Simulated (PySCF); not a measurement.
Structure problem from calculated spectra and properties.

Elements present: B, C, H and P. Monoisotopic mass: 76.0613 u.

| Item | Value |
| --- | --- |
| Valence photoelectron | vertical ionisation energy: 10.26 eV [ΔSCF B3LYP/def2-SVPD] |
| Triplet | lowest triplet excitation (Tamm–Dancoff): 6.78 eV [TDA B3LYP/def2-SVPD] |
| Rotational structure | rotational constants A, B, C: 5.874, 5.239, 3.264 GHz [PBE0-D3(BJ)/def2-SVP] |
| NMR, other nuclei | isotropic shieldings of nuclei other than C and H, by class: 147 (1 B), 359 (1 P) ppm [GIAO PBE0/pcSseg-1] |
| Dipole | 5.00 D [B3LYP/def2-SVPD] |
| XPS | P2p3/2 137.5, B1s 193.2, C1s 291.2 (×2), P1s 2151.1 eV [ΔSCF SCAN, pcX-2 on the ionised atom, pcseg-1 elsewhere, spin-free X2C, 2p3/2 from a spin–orbit splitting computed afterwards within the 2p shell] |
| UV, first state | lowest singlet excitation: 7.08 eV (175 nm, f = 0.024) [TDDFT B3LYP/def2-SVPD] |
| 13C NMR | chemical shifts (computed TMS as zero) by class: 10.2 (2 C) ppm [GIAO PBE0/pcSseg-1] |
| Polarisability | 71.7 au [B3LYP/def2-SVPD] |

The electronic properties come from PySCF, for the isolated species, density fitting. Levels stand in brackets. Geometry: PBE0-D3(BJ)/def2-SVP; no solvent, vibrations or thermal averaging. Each NMR value is the plain mean over a class of atoms that symmetry, rotation or inversion makes alike.

Question: Which formula fits the mass and the elements?

Answer: C2H10BP (calculated 76.0613). No other formula that holds each of these elements comes within 0.0003 u with a fitting electron parity and a possible valence count.

Question: Propose a structure and show how it fits.

Answer: Numbering: `[BH3-:1][PH+:2]([CH3:3])[CH3:4]`. 2 carbons fall into 1 class: sp3 carbon bound to phosphorus [C3/C4] (10.2 ppm, 2 C). The other shieldings belong to: 147 ppm, four-coordinate boron [B1]; 359 ppm, phosphorus bonded to B, 2 C and H [P2]. The core levels belong to: P2p3/2 137.5 eV, phosphorus bonded to B, 2 C and H [P2]; B1s 193.2 eV, four-coordinate boron [B1]; C1s 291.2 eV, sp3 carbon bound to phosphorus [C3/C4]; P1s 2151.1 eV, phosphorus bonded to B, 2 C and H [P2]. By its constants the optimised geometry is an asymmetric top. Structure: `[BH3-][PH+](C)C`. The assignments are read from this structure; whether some other isomer fits the data as well wasn't checked.

Cost: 4 timed runs behind this (inputs of 14 atoms) took 9.1 to 73 s of wall time each, on one thread of Arm Neoverse V1. For example: PBE0/pcSseg-1 NMR shielding, 9.1 s; PBE0-D3(BJ)/def2-SVP geometry optimisation, 18 s; TDDFT B3LYP/def2-SVPD, 73 s. This isn't a like-for-like benchmark. The hosts were shared with other jobs, which can slow a run.
